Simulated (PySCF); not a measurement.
A side-by-side comparison of computed properties.

First species: fac-W(CS)3(CO)3, C6O3S3W (singlet state).
Cartesian coordinates in Å at the PBE0-D3(BJ)/def2-SVP level; atoms count from 1:
```xyz
13
C6O3S3W angstrom
W     -0.0412   -0.0491   -0.0441
C     -0.0433   -0.0400    1.9819
S     -0.0175    0.0008    3.5285
C      0.0034   -0.0109   -2.1574
O      0.0507    0.0329   -3.2953
C      1.9844   -0.0284   -0.0045
S      3.5294    0.0210    0.0614
C     -2.1552   -0.0235   -0.0386
O     -3.2941    0.0120   -0.0139
C     -0.0242    1.9760   -0.0145
S      0.0204    3.5216    0.0417
C     -0.0115   -2.1630   -0.0276
O      0.0292   -3.3015    0.0045
```

Second species: Ge2H11NSi2.
SMILES with atom numbers: `[SiH3:1][NH:2][SiH2:3][GeH2:4][GeH3:5]` (hydrogens: H6, H7, H8 on Si1; H9 on N2; H10, H11 on Si3; H12, H13 on Ge4; H14, H15, H16 on Ge5)

Structure used (PBE0-D3(BJ)/def2-SVP), in Å, numbered top down from 1:
```
atom  x, y, z in Å
Si1   -1.971    0.671    1.094
N2    -1.811    0.275   -0.594
Si3   -0.519   -0.498   -1.476
Ge4    1.160   -1.303    0.010
Ge5    2.277    0.548    1.107
H6    -3.380    0.435    1.534
H7    -1.049   -0.213    1.866
H8    -1.630    2.094    1.413
H9    -2.574    0.608   -1.180
H10    0.163    0.454   -2.415
H11   -1.056   -1.613   -2.319
H12    0.601   -2.289    1.053
H13    2.201   -2.067   -0.835
H14    2.959    0.098    2.411
H15    3.346    1.132    0.165
H16    1.268    1.664    1.443
```

Levels: CAM-B3LYP/def2-SVPD for dipole moment, HOMO energy, LUMO energy, HOMO–LUMO gap and static isotropic polarisability; TDDFT CAM-B3LYP/def2-SVPD for lowest singlet excitation; TDA CAM-B3LYP/def2-SVPD for lowest triplet excitation (Tamm–Dancoff); PBE0-D3(BJ)/def2-SVP for rotational constant A and rotational constant C. Geometries: PBE0-D3(BJ)/def2-SVP. Each structure is a single optimised conformer of the isolated species (atoms past krypton carry core potentials, spin–orbit coupling is left out); the electronic structure was computed with PySCF and density fitting.

Dipoles, sizes and rotational constants follow the conformer. The torsions of the flexible species, by atom-mapped SMILES:
- `[SiH3:1][NH:2][SiH2:3][GeH2:4][GeH3:5]`: Si1–N2–Si3–Ge4 7°, N2–Si3–Ge4–Ge5 -66°

Values for the first species:

* Dipole moment: 0.64 D
* HOMO energy: -7.59 eV
* LUMO energy: -1.57 eV
* HOMO–LUMO gap: 6.02 eV
* Lowest singlet excitation: 2.77 eV
* Lowest triplet excitation (Tamm–Dancoff): 2.60 eV
* Static isotropic polarisability: 233.8 au
* Rotational constant A: 0.379 GHz
* Rotational constant C: 0.376 GHz

Problem. Estimate the same properties for the second species, and the change in each.

Solution. 
```csv
property,first,second,second less first
dipole moment,0.64 D,1.07 D,+0.43 D
HOMO energy,-7.59 eV,-8.87 eV,-1.28 eV
LUMO energy,-1.57 eV,0.46 eV,+2.03 eV
HOMO–LUMO gap,6.02 eV,9.33 eV,+3.31 eV
lowest singlet excitation,2.77 eV,6.03 eV,+3.26 eV
lowest triplet excitation (Tamm–Dancoff),2.60 eV,5.70 eV,+3.10 eV
static isotropic polarisability,233.8 au,130.2 au,-103.6 au
rotational constant A,0.379 GHz,1.459 GHz,+1.080 GHz
rotational constant C,0.376 GHz,0.562 GHz,+0.186 GHz
```

On the first: The principal polarisabilities are 225.5, 237.9 and 238.0 au; their mean is the isotropic value. The 10 singlets span 2.77 to 3.39 eV, and their oscillator strengths add up to 0.02. Atoms past krypton carry effective core potentials; spin–orbit coupling is left out.

On the second: A dipole of 1.07 D is allowed in C1, and pure rotational transitions are dipole-allowed. No computed singlet falls in the visible range (750 to 380 nm, 1.65 to 3.26 eV); S1 lies 2.77 eV above its blue end. Relativistic effects, spin–orbit coupling among them, are left out although an element past zinc is present.

Wall time of the runs with 13 to 16 atoms in the input: PBE0-D3(BJ)/def2-SVP geometry optimisation (2 runs), 2.4 to 3.9 min each; TDDFT CAM-B3LYP/def2-SVPD (2 runs), 4.9 to 8.1 min each. They ran on one thread of Intel Xeon 6975P-C. The times give a sense of scale, and aren't a controlled comparison. The hosts were shared with other jobs.
